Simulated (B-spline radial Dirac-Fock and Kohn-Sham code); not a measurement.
Lr 5s: cross section and angular parameters

System: the free lawrencium atom, 1s2 2s2 2p6 3s2 3p6 3d10 4s2 4p6 4d10 4f14 5s2 5p6 5d10 5f14 6s2 6p6 7s2 7p1; threshold 511.3 eV (orbital energy of the model). Model: Dirac-Hartree-Slater photoionisation with a Latter tail; cross sections with all multipoles, angular parameters from the dipole term and its interference with E2. Program: a radial finite-basis atomic code.

For linearly polarised light dσ/dΩ = σ/(4π) [1 + β P₂(cos θ) + (δ + γ cos²θ) sin θ cos φ], with θ from the polarisation vector and φ the angle between the beam and the projection of the electron momentum on the plane normal to the polarisation.

| hν (eV) | σ (kb) | β | γ |
| --- | --- | --- | --- |
| 600 | 33.3 | -0.091 | 0.030 |
| 977 | 19.1 | 0.690 | 0.494 |
| 1190 | 15.0 | 0.896 | 0.635 |
| 1486.9 | 11.3 | 1.070 | 0.746 |
| 2000 | 7.62 | 1.251 | 0.832 |
| 2560 | 5.32 | 1.363 | 0.854 |
| 2900 | ? | ? | ? |
| 2984.4 | 4.19 | 1.411 | 0.835 |
| 4000 | 2.65 | 1.490 | 0.752 |
| 7240 | 1.01 | 1.617 | 0.419 |
| 13500 | 0.337 | 1.699 | -0.033 |

**Question.** Give the values at 2900 eV.

**Answer.** σ = 4.38 kb, β = 1.403, γ = 0.840.

Values without a named source are computed, but for edge energies of neutral atoms, which are taken from tables.
